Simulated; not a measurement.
Q: Pu V, configuration [Rn] 5f4 (the NIST ground configuration). Calculated with a radial shooting solver on a logarithmic mesh with Libxc functionals: Dirac Kohn-Sham, PBE, spin-unpolarised, spherical densities, point nucleus; open shells are shared between the two j in proportion to 2j + 1. Some entries of the table are withheld. Estimate them.

orbital     occ.  eigenvalue (Ry)  <1/r> (bohr^-1)  <r> (bohr)
1s1/2          2        -8977.612            128.1     0.01320
2s1/2          2        -1692.843            32.51     0.05462
2p1/2          2        -1632.989            32.37     0.04412
2p3/2          4        -1319.520            23.36     0.05464
3s1/2          2        -432.6081            11.79      0.1424
3p1/2          2        -405.5186            11.67      0.1336
3p3/2          4        -332.8728            9.287      0.1525
3d3/2          4              (1)            9.190      0.1313
3d5/2          6              (2)            8.721      0.1369
4s1/2          2        -113.9360            5.052      0.3089
4p1/2          2        -101.6747            4.934      0.3069
4p3/2          4        -82.52630            4.116      0.3439
4d3/2          4              (3)            3.938      0.3398
4d5/2          6              (4)            3.774      0.3507
4f5/2          6        -34.25141            3.515      0.3379
4f7/2          8        -33.32357            3.454      0.3432
5s1/2          2        -27.92661            2.257         (5)
5p1/2          2        -23.09261            2.143      0.6633
5p3/2          4        -18.42957            1.839      0.7420
5d3/2          4        -11.36959            1.621         (6)
5d5/2          6        -10.67096            1.558         (7)
6s1/2          2         -6.55842           0.9699       1.381
6p1/2          2         -5.09525           0.8708       1.519
6p3/2          4         -4.25480           0.7515       1.719
5f5/2    1.71429              (8)            1.077       1.217
5f7/2    2.28571              (9)            1.054       1.243

A: 
(1) 3d3/2 eigenvalue (Ry): -290.5768
(2) 3d5/2 eigenvalue (Ry): -276.0302
(3) 4d3/2 eigenvalue (Ry): -63.18555
(4) 4d5/2 eigenvalue (Ry): -59.69128
(5) 5s1/2 <r> (bohr): 0.6392
(6) 5d3/2 <r> (bohr): 0.8237
(7) 5d5/2 <r> (bohr): 0.8509
(8) 5f5/2 eigenvalue (Ry): -3.19799
(9) 5f7/2 eigenvalue (Ry): -3.10687

The run behind this took 0.28 s of wall time on one thread (processor not recorded).
